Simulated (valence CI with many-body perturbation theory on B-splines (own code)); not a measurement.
The numbers below are computed, except where a source is named.
Level structure of Fm³⁵⁺

Method: valence CI with perturbative core correlation (CI+MBPT): five valence electrons over a frozen Dirac-Fock core [Kr] 4d10 4f14, radial functions for each j: 11 s, 11 p, 10 d, 8 f, 5 g, 2 h, with the one-electron correlation potential Σ1 (screened to all orders), the two-electron term Σ2, the three-electron term Σ3, Breit, model QED; selected single and double excitations, second order for the rest, scaled by the run's own slope (own B-spline code, finite nucleus).

The last digits are not significant, and no measured levels were compared; by estimate large intervals hold to a few tenths of a per cent, small ones and those within an open d or f shell to about a per cent. Among the levels kept, up to 260 cm⁻¹ of a level comes from second order outside the variational space, and about a tenth of that is noise between levels of different J, which matters for small intervals. The list stops below the first excitations out of the core.

Levels 1 to 9 of 9, with energies above the lowest level, (5s^2 5p1/2^2 5p3/2) J=3/2. "Leading %" is the weight of the configuration and term that name the level; weights of strongly mixed levels are sums over their largest components and can fall short, so below about 35 % the name and the second component can differ from the true leading terms, or belong to a minority configuration. In the jj column 3d3/2^4 stands for four electrons in 3d with j = 3/2.

```
No.  Configuration  Term    J  E (cm⁻¹)  Leading %                  Leading jj  Second component
  1         5s²5p³   ²P°  3/2         0         48  5s^2 5p1/2^2 5p3/2 (100 %)   27 % 5s²5p³ ²D°
  2         5s²5p³   ⁴S°  3/2    951770         55   5s^2 5p1/2 5p3/2^2 (99 %)   44 % 5s²5p³ ²D°
  3         5s²5p³   ²D°  5/2    982270         99   5s^2 5p1/2 5p3/2^2 (99 %)                  
  4         5s²5p³   ²P°  1/2   1022300         99   5s^2 5p1/2 5p3/2^2 (99 %)                  
  5       5s²5p²5d    ²D  3/2   1047100         41   5s^2 5p1/2^2 5d3/2 (99 %)  34 % 5s²5p²5d ⁴F
  6       5s²5p²5d    ²D  5/2   1260500         33   5s^2 5p1/2^2 5d5/2 (98 %)  20 % 5s²5p²5d ⁴D
  7          5s5p⁴    ⁴P  5/2   1634400         68   5s 5p1/2^2 5p3/2^2 (96 %)     28 % 5s5p⁴ ²D
  8          5s5p⁴    ²S  1/2   1719800         61   5s 5p1/2^2 5p3/2^2 (95 %)     26 % 5s5p⁴ ⁴P
  9          5s5p⁴    ²P  3/2   1727500         46   5s 5p1/2^2 5p3/2^2 (93 %)     34 % 5s5p⁴ ²D
```

The ionisation energy to 5s²5p² ³P0 of the next ion comes out as 1225 eV (NIST: 1230 ± 60 eV (theoretical)). All 9 levels together are meant to be complete up to 1970000 cm⁻¹.

Time and hardware: the calculation behind this needed 2.9 min of wall time on one thread of Intel Xeon Platinum 8259CL (Skylake/Cascade Lake). The host was shared, so the time is rough.
